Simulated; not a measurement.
Co II, configuration [Ar] 3d8. Method: non-relativistic Kohn-Sham, PBEsol, spin-polarised, spherical densities, point nucleus; open shells are filled with parallel spins first; computed with a radial shooting solver on a logarithmic mesh with Libxc functionals.

Normalised radial functions P(r) = r R(r), r in bohr:

r	3p up	3p down
0.001859	0.0007	0.0007
0.00213	0.0010	0.0009
0.002441	0.0012	0.0012
0.002796	0.0016	0.0016
0.003204	0.0021	0.0021
0.00367	0.0028	0.0028
0.004205	0.0036	0.0036
0.004779	0.0046	0.0046
0.005475	0.0060	0.0060
0.006273	0.0078	0.0078
0.007187	0.0101	0.0101
0.008234	0.0131	0.0131
0.009433	0.0169	0.0169
0.01081	0.0218	0.0217
0.01238	0.0280	0.0279
0.01419	0.0359	0.0358
0.01625	0.0459	0.0457
0.01862	0.0583	0.0581
0.02133	0.0738	0.0736
0.02425	0.0917	0.0914
0.02778	0.1148	0.1144
0.03182	0.1428	0.1422
0.03646	0.1761	0.1754
0.04177	0.2153	0.2145
0.04786	0.2605	0.2595
0.05483	0.3114	0.3102
0.06282	0.3672	0.3658
0.07197	0.4260	0.4243
0.08245	0.4850	0.4831
0.09447	0.5400	0.5379
0.1082	0.5854	0.5830
0.124	0.6142	0.6117
0.1409	0.6189	0.6163
0.1615	0.5921	0.5894
0.185	0.5249	0.5223
0.2119	0.4117	0.4093
0.2428	0.2507	0.2488
0.2782	0.0457	0.0443
0.3187	-0.1931	-0.1936
0.3651	-0.4485	-0.4480
0.4183	-0.6979	-0.6965
0.4793	-0.9162	-0.9139
0.5491	-1.0790	-1.0764
0.6291	-1.1686	-1.1661
0.7207	-1.1776	-1.1757
0.8191	-1.1169	-1.1159
0.9385	-0.9934	-0.9935
1.075	-0.8308	-0.8320
1.232	-0.6529	-0.6551
1.411	-0.4811	-0.4839
1.617	-0.3309	-0.3341
1.852	-0.2113	-0.2143
2.122	-0.1242	-0.1268
2.431	-0.0666	-0.0686
2.786	-0.0321	-0.0334
3.192	-0.0138	-0.0145
3.656	-0.0052	-0.0055
4.156	-0.0018	-0.0019
4.761	-0.0005	-0.0005
5.455	-0.0001	-0.0001
6.249	0.0000	0.0000
7.16	0.0000	0.0000
8.203	0.0000	0.0000
9.398	0.0000	0.0000

3p up: eigenvalue -68.973 eV, 1 radial node at r = 0.286 bohr, <r> = 0.828 bohr, 90 % of the charge inside 1.28 bohr. 3p down: eigenvalue -66.962 eV, 1 radial node at r = 0.286 bohr, <r> = 0.830 bohr, 90 % of the charge inside 1.29 bohr.

The run behind this took 0.16 s of wall time on one thread (processor not recorded).
